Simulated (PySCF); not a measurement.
Radial density of Mt(77+) (meitnerium, charge +77)

UHF, [Ar] 3d10 4s2 4p2, high-spin 3P determinant. Calculation: PySCF 2.14, in an uncontracted even-tempered set (17 s from 15 bohr⁻², ratio 2.5; 14 p from 20 bohr⁻², ratio 2.5; 7 d from 35 bohr⁻², ratio 2.5; 4 f from 89 bohr⁻², ratio 2.7; 4 g from 130 bohr⁻², ratio 2.7); scalar relativity by spin-free X2C-1e.

| r (bohr) | 4πr²ρ (e/bohr) | 4πr²(ρα − ρβ) |
| --- | --- | --- |
| 0.0139 | 141.5 | 1.9836 |
| 0.0234 | 197.8 | 2.8319 |
| 0.0393 | 205.2 | 0.5259 |
| 0.0661 | 160.5 | 2.4990 |
| 0.111 | 178.5 | 2.4251 |
| 0.187 | 52.32 | 6.9654 |
| 0.315 | 11.18 | 6.4759 |
| 0.529 | 0.07903 | 0.0371 |

Densities and radii are taken from the X2C orbitals without a picture-change correction, which distorts them close to the nucleus.

Spin-orbit coupling is strong in this species (close to jj coupling), so the high-spin LS determinant is a model state, not a physical level.
